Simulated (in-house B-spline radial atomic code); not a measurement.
Response and correlation along the 12-electron series, closed shell [Ne] 3s2; the second-order energy is extrapolated in partial waves. Computed with an all-electron radial atomic-structure program (B-spline basis): relativistic RPA and second-order many-body perturbation theory on Dirac-Hartree-Fock.

```tsv
ion	Z	dipole polarisability (bohr³)	quadrupole polarisability (bohr⁵)	ratio of RPA to uncoupled dipole	second order correlation energy (Eh)	C6 of two such ions (Eh bohr⁶)
Po72+	84	0.0017191	1.1922e-05	1.209	-0.65409	3.1585e-05
At73+	85	0.0016191	1.0785e-05	1.2112	-0.65634	2.8613e-05
Rn74+	86	0.0015265	9.7624e-06	1.2137	-0.65869	2.5941e-05
Fr75+	87	0.0014391	8.84e-06	1.216	-0.6611	2.3524e-05
Ra76+	88	0.0013574	8.0086e-06	1.2184	-0.66359	2.1344e-05
Ac77+	89	?	?	?	?	?
Th78+	90	?	?	?	?	?
Pa79+	91	0.0011412	5.9695e-06	1.2255	-0.67163	1.5978e-05
```

(1) Fill in the row of Ac77+.

(2) Fill in the row of Th78+.

(3) How fast does the dipole polarisability fall along the series?

Answers

(1) dipole polarisability (bohr³): 0.0012804; quadrupole polarisability (bohr⁵): 7.258e-06; ratio of RPA to uncoupled dipole: 1.2206; second order correlation energy (Eh): -0.66619; C6 of two such ions (Eh bohr⁶): 1.937e-05.

(2) dipole polarisability (bohr³): 0.0012092; quadrupole polarisability (bohr⁵): 6.5819e-06; ratio of RPA to uncoupled dipole: 1.2232; second order correlation energy (Eh): -0.66896; C6 of two such ions (Eh bohr⁶): 1.7593e-05.

(3) From 0.001719 to 0.001141 bohr³; a fit of its logarithm against log Z from Z = 84 to 91 has slope -5.12.

Run times: 8 timed runs behind this took 0.7 to 1.1 s of wall time each (median 0.95 s), on one thread (processor not recorded).
